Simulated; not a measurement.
One geometry of Be(SMe)2 (C2H6BeS2), several levels of theory.

```yaml
crystal:
  periodic: [false, false, false]
  atoms:
    - {symbol: Be, position_ang: [0.949315, 0.420117, 0.008698]}
    - {symbol: S, position_ang: [1.047460, 0.176650, 1.895242]}
    - {symbol: C, position_ang: [0.451419, -1.565308, 2.080689]}
    - {symbol: H, position_ang: [-0.502610, -1.735455, 1.548051]}
    - {symbol: H, position_ang: [0.286381, -1.730784, 3.162084]}
    - {symbol: H, position_ang: [1.213599, -2.282755, 1.723505]}
    - {symbol: S, position_ang: [0.863653, 0.668787, -1.877782]}
    - {symbol: C, position_ang: [-0.823242, 1.400795, -2.084090]}
    - {symbol: H, position_ang: [-1.598845, 0.806027, -1.566861]}
    - {symbol: H, position_ang: [-1.040322, 1.396841, -3.168939]}
    - {symbol: H, position_ang: [-0.846808, 2.445095, -1.720608]}
basis:
  gaussian: {orbitals: def2-TZVP, initial_orbitals: start.molden}
hamiltonian: {xc: {name: B97M-V}}
scf: {omitted_lower_state_checks: [starts]}
output: {orbitals: {seedname: orbitals}}
```

The file start.molden holds the orbitals of an earlier run on this structure, at another level or in another basis.

```sh
$ dft run in.yaml --threads 2 --pin off --events-out ev --progress --plain --max-ram 4352MiB
```

Output, abridged:

```
Functional definition: B97M-V
1287 factors; their error is unknown
mean field evaluation 1: about -24242.4285 eV, gradient 1.9e1 eV
mean field evaluation 2: about -24242.5918 eV, gradient 1.9e-1 eV
mean field evaluation 4: about -24242.5684 eV, gradient 4.2e-4 eV
mean field -24242.56843515 eV, -890.8979577887 hartree, gradient 2.5e-5 eV, S^2 0.000000; 0 other end points of the search recorded, 0 dependent functions left out
reference -24242.56850690 eV, -890.8979604255 hartree; 27, 27 occupied and 164, 164 virtual orbitals, 1287 factors
Total energy: -24242.56850690 eV, -890.8979604255 hartree
Checks for a lower state left out: starts
```

Run time 12 s (2 threads of Arm Neoverse V2 on a shared host).

The first input with `hamiltonian: {xc: {name: BHLYP}, dispersion: d4}` (abridged; 3.8 s):

```
Functional definition: BHLYP
mean field -24245.84294216 eV, -891.0182937017 hartree, gradient 1.7e-5 eV, S^2 0.000000
Total energy: -24246.11436823 eV, -891.0282684258 hartree
Checks for a lower state left out: starts
```

As the first input, with `gaussian: {orbitals: def2-SVP, initial_orbitals: start.molden}`, `hamiltonian: {xc: pbe0, dispersion: d4}` (abridged; 1.9 s):

```
Functional definition: PBE0
mean field -24226.20206159 eV, -890.2965046538 hartree, gradient 3.9e-5 eV, S^2 0.000000
Total energy: -24226.38837114 eV, -890.3033514037 hartree
Checks for a lower state left out: starts
```

First input, but with `gaussian: {orbitals: def2-SVP, initial_orbitals: start.molden}`, `hamiltonian: {xc: pbe, dispersion: d4}` (abridged; 1.3 s):

```
Functional definition: PBE
mean field -24223.73956193 eV, -890.2060094606 hartree, gradient 6.9e-6 eV, S^2 0.000000
Total energy: -24223.95744258 eV, -890.2140164269 hartree
Checks for a lower state left out: starts
```

The first input with `gaussian: {orbitals: def2-TZVPD, initial_orbitals: start.molden}`, `hamiltonian: {xc: pbe, dispersion: d4}` (abridged; 4.2 s):

```
Functional definition: PBE
mean field -24234.24014916 eV, -890.5918989238 hartree, gradient 7.3e-6 eV, S^2 0.000000
Total energy: -24234.45805918 eV, -890.5999069691 hartree
Checks for a lower state left out: starts
```

As the first input, with `hamiltonian: {xc: {name: wB97M-V}}` (abridged; 12 s):

```
Functional definition: wB97M-V
mean field -24244.70658185 eV, -890.9765332307 hartree, gradient 1.4e-5 eV, S^2 0.000000
Total energy: -24244.70664007 eV, -890.9765353703 hartree
Checks for a lower state left out: starts
```

The first input with `gaussian: {orbitals: STO-3G}`, `hamiltonian: {xc: hf}` (abridged; 0.25 s):

```
Functional definition: HF
a density is far from that of the atoms, so the factors are made again for it
mean field evaluation 16: about -23923.6435 eV, gradient 2.0e0 eV
mean field -23924.60681219 eV, -879.2130836671 hartree, gradient 4.7e-5 eV, S^2 0.000000
Total energy: -23924.60681219 eV, -879.2130836671 hartree
Checks for a lower state left out: starts
```

Geometry: PBE-D4/def2-SVP.
